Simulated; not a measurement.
Results of a calculation; reference values are marked as such.
The plutonium ion Pu81+, configuration [Ne] 3s2 3p1.

Level of theory: Dirac Kohn-Sham, PBE, spin-unpolarised, spherical densities, finite nucleus; open shells fill j = l - 1/2 first; Fermi nuclear charge, rms radius 5.8948 fm (a radial shooting solver on a logarithmic mesh with Libxc functionals).

Energy parts (eV):
total: -558038.13
kinetic: 735212.69
electron-nucleus: -1326477.47
Hartree: 39035.39
exchange-correlation: -5808.74

Orbitals (lengths in bohr, moments of r in powers of bohr; <r^-3> diverges for s and p1/2; r(max) is where P^2 peaks):
orbital  occ.  eigenvalue (eV)  <r^-3>    r(max)
1s1/2       2        -129957.2       -  0.007815
2s1/2       2        -30643.94       -   0.04672
2p1/2       2        -29980.03       -   0.03307
2p3/2       4        -25608.33   39400   0.04210
3s1/2       2        -12443.96       -    0.1268
3p1/2       1        -12204.91       -    0.1164
3p3/2       0        -11002.01   11930    0.1321
3d3/2       0        -10717.48    2200   0.09949
3d5/2       0        -10454.74    1673    0.1036
4s1/2       0        -6640.271       -    0.2523

The highest occupied level is 3p1/2 at -12204.9 eV. For comparison, the ionisation energy in NIST's Atomic Spectra Database is 12260 eV (theoretical). In exact Kohn-Sham theory the highest level is minus the ionisation energy; the functional's error, spin-orbit coupling or QED terms that a run lacks, the filling of open shells and the uncertainty of a tabulated value can all part the two.

Beside tabulated values, note that spin-unpolarised runs miss the spin-polarisation part of the exchange energy of open shells.

Timing: the run behind this took 0.06 s on one thread (processor not recorded).
